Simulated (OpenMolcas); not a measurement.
# Rn4+: effect of the active space

- Program: OpenMolcas 26.06
- Method: XMS-CASPT2 or its RAS form, IPEA 0.25 Eh, imaginary shift 0.1 Eh
- Basis: ANO-RCC-VTZP
- Scalar Hamiltonian: DKH2, point nucleus
- Spin-orbit coupling: state interaction with AMFI integrals over the reference wave functions, term energies averaged over their components

A. 2 electrons in 3 orbitals (6p); 2S+1 = 3 even, 3 roots; 2S+1 = 1 even, 6 roots; closed shells correlated: 5d 6s; CASPT2 step roughly 1.3 core-seconds
B. 4 electrons in 9 orbitals (RAS2 6s 6p; RAS3 6d, at most 2 electrons); 2S+1 = 3 even, 6 roots; 2S+1 = 1 even, 12 roots; 2S+1 = 5 odd, 1 root; 2S+1 = 3 odd, 8 roots; 2S+1 = 1 odd, 8 roots; closed shells correlated: 5d; CASPT2 step of the order of 26 core-seconds

Energies in eV above 6s² 6p² ³P₀.

```json
{"Level": "6s² 6p² ³P₀", "A": "0.0000", "B": "0.0000"}
{"Level": "6s² 6p² ³P₁", "A": "3.591", "B": "3.511"}
{"Level": "6s² 6p² ¹D₂ [54 %]", "A": "4.261", "B": "4.193"}
{"Level": "6s² 6p² ³P₂ [54 %]", "A": "8.431", "B": "8.305"}
{"Level": "6s² 6p² ¹S₀", "A": "10.250", "B": "10.260"}
```

Between A and B the level of the table that moves most is 6s² 6p² ³P₂ [54 %], by 1000 cm-1 (lowest in B, highest in A). Moves below CASPT2's spread within the term are not significant.

CASPT2 does not keep the components of a term degenerate, so their means are used; among the terms shown or strongly mixed into the levels shown the widest spread is 1100 cm-1 (6s² 6p² ¹D, A). Spin-orbit splittings of 6p shells tend to come out small when the coupling is added on scalar orbitals. With the s shell closed, the reference lacks s² → p² mixing (holds for A). The run also gave levels led by 6s 6p² 6d, 6s² 6p 6d, which use shells meant for correlation; these and all levels above them are left out (holds for B). Levels of configurations outside the active space are missing. Levels that lie high or do not pair safely by name in every column are left out.

A share in square brackets marks a mixed level and gives the weight of the term that names it, the lowest over the columns.
